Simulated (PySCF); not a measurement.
Molecule: C4H5, net charge -1, singlet state. It need not be the lowest isomer of its formula. Whether it binds its extra electron was not tested at this geometry. SMILES: CC1=[C-]C1
Geometry from a B3LYP-D3(BJ)/def2-TZVP (unnamed code) optimisation:
```xyz
9

C      1.5495     0.0354    -0.0367
C      0.0727     0.1177     0.0645
C     -0.9617     0.8044     0.4943
C     -1.1370    -0.6131    -0.3081
H      1.9483    -0.8701     0.4449
H      1.8923     0.0011    -1.0818
H      2.0225     0.9041     0.4417
H     -1.4732    -1.5016     0.2451
H     -1.5311    -0.6003    -1.3343
```
Charge -1, spin multiplicity 1.

Dispersion corrections to the total energy (kcal/mol) from the dftd3 and dftd4 libraries through PySCF: D3(BJ) without and D4 with the three-body term, each with the damping fitted for the functional named.

| functional | D3(BJ) | D4 |
|---|---|---|
| PBE0 | -2.85 | -3.29 |
| revPBE | -8.86 | -14.13 |
| B2GP-PLYP | -1.89 | -1.63 |
| r2SCAN | -0.91 | -0.99 |
| BHLYP | ___ | -4.33 |
| PBE | ___ | -3.96 |
| B3LYP | -5.75 | ___ |

Q: Fill in the missing entries.

A: 
- BHLYP, D3(BJ): -4.39
- PBE, D3(BJ): -3.38
- B3LYP, D4: -6.32
